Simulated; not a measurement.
Reactions of C2H7CdNO (`C[N](C)[Cd][OH]`).

Gas-phase electronic energies from the program, PBE0-D4/def2-TZVP geometries. CCSD(T)/CBS adds triple-zeta CCSD(T) − MP2 to the extrapolated MP2 energy (def2 sets, frozen cores). This one scheme is used for every species. Functionals use def2-TZVPP. B3LYP here is the variant with VWN-RPA as its local correlation; programs differ in this. Elements past krypton have def2 core potentials. For Cd, Hf, In outer-core shells are correlated without core-valence functions, which leaves a few kJ/mol of doubt a bond. Scalar relativity is left out up to krypton. One conformer a species, not always the lowest.

| reaction | ωB97X-V (kJ/mol) | B3LYP-D4 (kJ/mol) | CCSD(T)/CBS(def2) (kJ/mol) |
| --- | --- | --- | --- |
| `C[N](C)[Cd][OH]` + H₂S → `C[N](C)[Cd][SH]` + H₂O | -83 | -83 | -90 |
| `C[N](C)[Cd][OH]` + `Cc1ccc(O)cc1` → `[OH][Cd][OH]` + `Cc1ccc(N(C)C)cc1` | -50 | -50 | -55 |
| `C[N](C)[Cd][OH]` + `C[N](C)[Hf]([OH])([Cl])[N](C)C` → `[OH][Cd][Cl]` + `C[N](C)[Hf]([OH])([N](C)C)[N](C)C` | -24 | -20 | -26 |
| `C[N](C)[Cd][OH]` + `CNC` → `C[N](C)[Cd][N](C)C` + H₂O | 33 | 30 | 28 |
| `C[N](C)[Cd][OH]` + `C[N](C)[In]([OH])[Cl]` → `C[N](C)[Cd][N](C)C` + `[OH][In]([OH])[Cl]` | 15 | 14 | 20 |
| `C[N](C)[Cd][OH]` + NH₃ → `[NH2][Cd][OH]` + `CNC` | -15 | -11 | -13 |
| `C[N](C)[Cd][OH]` + `CS[CH2][ZnH]` → `C[S][Cd][N](C)C` + `O[CH2][ZnH]` | 2 | 0 | 8 |
| `C[N](C)[Cd][OH]` + CH₃SH → `C[S][Cd][N](C)C` + H₂O | -69 | -71 | -77 |
| `C[N](C)[Cd][OH]` + H–F → `[OH][Cd][F]` + `CNC` | -66 | -59 | -53 |
| `C[N](C)[Cd][OH]` + CH₃SH → `C[S][Cd][OH]` + `CNC` | -102 | -101 | -104 |

Largest T1 diagnostic: 0.017, for `[OH][Cd][F]`.

Wall times of runs on species here (2 to 30 atoms): PBE0-D4/def2-TZVPP single point (23 runs), 0.15 to 8 s each on 2 to 11 threads, plus one NVIDIA H100 GPU for 8 of the runs; PBE0-D4/def2-TZVP vibrational analysis (16 runs), 0.8 s to 3.9 min each on 2 to 4 threads, plus one NVIDIA H100 GPU for 2 of the runs. They ran on various AMD EPYC, Arm Neoverse and Intel Xeon processors (where recorded). Some hosts and some GPUs were shared, so the times are rough. The program was a development build.
